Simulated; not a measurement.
Q: These are the eigenvalues of the occupied orbitals of an atom or ion with whole-number occupations (eV). Method: scalar-relativistic Kohn-Sham, B86b exchange with PBE correlation, spin-polarised, spherical densities, point nucleus; computed with a radial shooting solver on a logarithmic mesh with Libxc functionals.

orbital  eigenvalue
1s up     -162406.2
1s down   -162406.2
2s up     -32066.79
2s down   -32066.74
2p up     -25017.39
2p down   -25017.35
3s up     -8438.496
3s down   -8438.482
3p up     -6540.587
3p down   -6540.574
3d up     -5250.062
3d down   -5250.034
4s up     -2326.888
4s down   -2326.849
4p up     -1712.171
4p down   -1712.134
4d up     -1220.262
4d down   -1220.218
4f up     -739.2777
4f down   -739.2375
5s up     -571.1889
5s down   -571.1030
5p up     -371.4722
5p down   -371.3998
5d up     -198.7103
5d down   -198.6321
6s up     -102.1059
6s down   -101.5911
6p up      -54.6877
6p down    -53.5637
5f up      -41.0604
5f down    -40.7688
7s up      -21.5788
6d up      -19.4549

Which element is it, and in what charge state? The configuration may be excited. Open shells, if any, are filled with parallel spins first.

A: Z = 105, dubnium, charge +2: Db2+ in [Rn] 5f14 6d2 7s1. The list shows which subshells hold electrons but not how many an open one holds; the 1s level, -5968.3 hartree, gives Z - s = 109.3 by -(Z - s)^2/2, which with screening and relativity narrows Z to a few neighbours, and the depths of the outer levels then fix element, charge and occupations together.

Timing: the calculation behind this needed 0.57 s of wall time on one thread (processor not recorded).
